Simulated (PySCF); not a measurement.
Induced dipoles and field energies

Species: C4H10OSi.
Geometry (PBE0-D3(BJ)/def2-SVP, Å), atoms numbered from 1 in this order:
```xyz
16
C4H10OSi angstrom
C     -2.8576   -0.4361   -0.4233
Si    -1.3893    0.2414    0.5004
O     -0.0375   -0.5563   -0.0856
C      1.2361   -0.3312    0.4137
C      2.3775   -0.4599   -0.5340
C      1.9888    0.8968   -0.0041
H     -2.9424   -1.5231   -0.2741
H     -2.7581   -0.2442   -1.5025
H     -3.7887    0.0359   -0.0733
H     -1.5146    0.0004    1.9742
H     -1.2489    1.7167    0.2828
H      1.3865   -0.6901    1.4412
H      3.3039   -0.9229   -0.1845
H      2.1115   -0.6840   -1.5700
H      1.4794    1.5741   -0.6948
H      2.6393    1.3909    0.7226
```

Level: B3LYP/def2-SVPD (PySCF); nuclei fixed, core orbitals frozen in the response. Permanent dipole (-0.050, 0.278, 0.232) D (1 au = 2.5417 D). Static polarisability (au):

```
x   90.75  1.51 -0.21
y    1.51 71.86  1.87
z   -0.21  1.87 71.08
```

Only the terms in μ and α are kept: μ(F) = μ + αF and ΔE = −μ·F − ½ F·αF.

Q: A field of 0.01 au (0.514 V/Å) is applied along each axis in both senses. Find the induced dipole, the size of the total dipole and the two energy terms.

A: 
| field along | induced x (D) | induced y (D) | induced z (D) | total size (D) | −μ·F (kJ/mol) | −½F·αF (kJ/mol) |
| --- | --- | --- | --- | --- | --- | --- |
| +x | 2.307 | 0.038 | -0.005 | 2.290 | +0.516 | -11.913 |
| −x | -2.307 | -0.038 | 0.005 | 2.381 | -0.516 | -11.913 |
| +y | 0.038 | 1.826 | 0.048 | 2.123 | -2.872 | -9.433 |
| −y | -0.038 | -1.826 | -0.048 | 1.562 | +2.872 | -9.433 |
| +z | -0.005 | 0.048 | 1.807 | 2.065 | -2.396 | -9.331 |
| −z | 0.005 | -0.048 | -1.807 | 1.592 | +2.396 | -9.331 |

Q: For the field (-0.0060, 0.0040, 0.0080) au, what is the induced dipole, and what angle does it make with the field?

A: αF = (-1.373, 0.746, 1.468) D, at 6.0° to the field. The polarisability along this direction, F·αF/F², is 77.87 au, against a mean of 77.90 au.

Q: Which field along μ doubles the dipole in that direction (linear response)?

A: The polarisability along the dipole is 73.43 au, so F = 0.1438 au / 73.43 au = 0.0020 au = 0.10 V/Å; higher-order terms are ignored.

Q: What field makes μF equal to kT at 200 K?

A: kT = 0.6334 × 10⁻³ Eh, so F = 0.0044 au = 22.6 MV/cm.

Q: A unit point charge sits 7 Å away. Estimate the induction energy −αe²/2R⁴ with the mean polarisability, treating the molecule as a point.

A: R = 13.23 bohr, so the energy is −77.9/(2 × 13.23⁴) Eh = -3.34 kJ/mol. The charge–dipole term at its most favourable orientation, −μe/R², is -2.16 kJ/mol.

Geometry: PBE0-D3(BJ)/def2-SVP, one conformer, isolated molecule.

These values come from a run that also computed excited states. The run took about 70 s of CPU time (one thread, shared machine).
